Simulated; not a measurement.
Kinetic energies: the exact non-interacting value of the Kohn-Sham orbitals and orbital-free approximations, in hartree. Species: P3+ [Ne] 3s2; H 1s1; Tc2+ [Kr] 4d5. Method: non-relativistic Kohn-Sham, exchange-only LDA, spin-polarised, spherical densities, point nucleus; computed with a radial shooting solver on a logarithmic mesh with Libxc functionals. Every spin shell is full or empty, so the densities are truly spherical. Functionals are evaluated on that one density, not self-consistently.

\begin{tabular}{lrrr}
functional & P3+ & H & Tc2+ \\ \hline
exact & 336.774 & 0.457079 & 4197.63 \\
Thomas-Fermi & 311.68 & 0.41512 & 3965.3 \\
von Weizsacker & 210.25 & 0.45708 & 1833.3 \\
TF + vW & 521.93 & 0.87220 & 5798.5 \\
TF + vW/5 & 353.73 & 0.50654 & 4331.9 \\
LC94 & 337.32 & 0.46394 & 4200.6 \\
APBEK & 337.76 & 0.46339 & 4203.2 \\
revAPBEK & 339.03 & 0.46745 & 4211.4 \\
Thakkar & 336.71 & 0.46503 & 4176.0 \\
PG1 & 423.47 & 0.70386 & 4870.0 \\
\end{tabular}

Timing: 3 timed runs behind this needed 0.07 to 0.25 s of wall time each, on one thread (processor not recorded).
